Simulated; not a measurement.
The numbers below are computed, except where a source is named.
Br22+, configuration [He] 2s2 2p5 3s2 3p2 (not the ground configuration).

Level of theory: Dirac Kohn-Sham, Wu-Cohen GGA, spin-unpolarised, spherical densities, finite nucleus; open shells fill j = l - 1/2 first; Fermi nuclear charge, rms radius 4.1629 fm (a radial shooting solver on a logarithmic mesh with Libxc functionals).

Energy parts (Ry):
part                       energy
total                 -4497.08728
kinetic                4632.72078
electron-nucleus      -9800.78022
Hartree                 788.20860
exchange-correlation   -117.23643

Orbitals (lengths in bohr, moments of r in powers of bohr):
orbital  occ.  eigenvalue (Ry)      <r>
1s1/2       2        -1058.009  0.04273
2s1/2       2        -200.6209   0.1851
2p1/2       2        -189.4064   0.1584
2p3/2       3        -185.7255   0.1621
3s1/2       2        -74.65438   0.4608
3p1/2       2        -70.79524   0.4440
3p3/2       0        -69.94643   0.4496
3d3/2       0        -64.27502   0.3984
3d5/2       0        -64.08531   0.4001
4s1/2       0        -38.26812   0.8762
4p1/2       0        -36.68406   0.8706
4p3/2       0        -36.36862   0.8783
4f5/2       0        -32.50904   0.7515
4f7/2       0        -32.48403   0.7524

The highest occupied level is 3p1/2 at -963.22 eV. The electron density at the nucleus is 4.484e+04 e/bohr^3.

Run on one thread of a shared host, so times are rough (Arm Neoverse V2): 0.07 s of CPU time, 0.07 s wall, 14 iterations on 2189 mesh points.
